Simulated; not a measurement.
Task: The mean radii <r> (bohr) of the occupied orbitals of an atom or ion are listed with their occupations. Method: Dirac Kohn-Sham, PBE, spin-unpolarised, spherical densities, point nucleus; computed with a radial shooting solver on a logarithmic mesh with Libxc functionals.

orbital  occ.      <r>
1s1/2       2  0.01138
2s1/2       2  0.04689
2p1/2       2  0.03730
2p3/2       4  0.04918
3s1/2       2   0.1231
3p1/2       2   0.1149
3p3/2       4   0.1361
3d3/2       4   0.1165
3d5/2       6   0.1225
4s1/2       2   0.2651
4p1/2       2   0.2619
4p3/2       4   0.3018
4d3/2       4   0.2947
4d5/2       6   0.3059
4f5/2       6   0.2873
4f7/2       8   0.2926
5s1/2       2   0.5351
5p1/2       2   0.5499
5p3/2       4   0.6331
5d3/2       4   0.6869
5d5/2       6   0.7148
6s1/2       2    1.173
6p1/2       2    1.301
6p3/2       4    1.584
5f5/2       6   0.9755
5f7/2       8    1.010
7s1/2       2    3.179

Name the element and its charge. Open shells, if any, are shared by 2j + 1.

Result: Z = 103, lawrencium, charge +1: Lr+ in [Rn] 5f14 7s2. The 1s radius gives Z: for a bare nucleus <r> = (2 gamma + 1)/(2Z) with gamma = sqrt(1 - (Z/c)^2), 0.01126 bohr for Z = 103, and screening makes it slightly larger (0.01138 here). The occupations add up to 102, and the charge is Z minus that.

Time and hardware: the calculation behind this took 0.38 s of wall time on one thread (processor not recorded).
